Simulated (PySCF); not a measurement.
# Core levels of `CC(C)[SeH]`, C₃H₈Se

Structure with atom numbers: `[CH3:1][CH:2]([CH3:3])[SeH:4]`; H(Xn) means a hydrogen on atom n.

[PySCF 2.14 with density-fitted X2C routines: core levels; PBE0/pcJ-1 (dyall-v2z on Se), no solvent, finite nuclei, structure from PBE0-D3(BJ)/def2-SVP]

Spinor energies are not binding energies: they lack relaxation and carry the functional's self-interaction error, while the splittings of deep shells compare well with spectra.

Problem. List the spinor energies −ε of Se4 between 25 eV and 9 keV with their spin–orbit splittings (two-component X2C with spin–orbit coupling (screened-nuclear two-electron part)).

Solution. 
```
shell  −ε (eV)  splitting (eV)
   2s   1626.9                
2p1/2   1457.6           41.62
2p3/2   1416.0                
   3s   221.48                
3p1/2   163.21            5.97
3p3/2   157.24                
3d3/2    56.83            0.90
3d5/2    55.92
```

Problem. What binding energies does ΔSCF with one localised hole give?

Solution. 
| atom | line | binding energy (eV) | −ε less binding energy (eV) | partner line (eV) |
| --- | --- | --- | --- | --- |
| Se4 | 3d5/2 | 61.06 | -5.14 | 3d3/2 61.96 |

−ε falls short of the binding energy where the functional's self-interaction lifts the orbital by more than relaxation lowers the ion. The partner line adds the orbital splitting. Absolute values are off by a few eV, shifts between compounds are better.

The PySCF run behind this (12 atoms in its input) needed 86 s of wall time on one thread of Arm Neoverse V1, with a peak memory of 1.2 GiB. The host was shared with other jobs, which can slow a run.
